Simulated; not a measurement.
A geometry relaxed with B3LYP-D3(BJ)/def2-TZVPD, charge -1, multiplicity 3:

```xyz
6

C     -0.6469    -0.0278    -0.0404
Al     1.2950    -0.5433    -0.3726
H     -0.9016    -0.0803     1.0247
H     -1.3266    -0.7023    -0.5713
H     -0.8593     0.9898    -0.3886
H      2.4394     0.3639     0.3482
```

Question: Write the SMILES and the bond lengths and angles.

Answer: `[CH3][AlH-]`
Bond lengths (Å): C1–Al2 2.036, C1–H3 1.096, C1–H4 1.095, C1–H5 1.096, Al2–H6 1.629. Bond angles (°): Al2–C1–H3 111.6, Al2–C1–H4 110.9, Al2–C1–H5 111.6, H3–C1–H4 107.3, H3–C1–H5 107.9, H4–C1–H5 107.3, C1–Al2–H6 117.2.
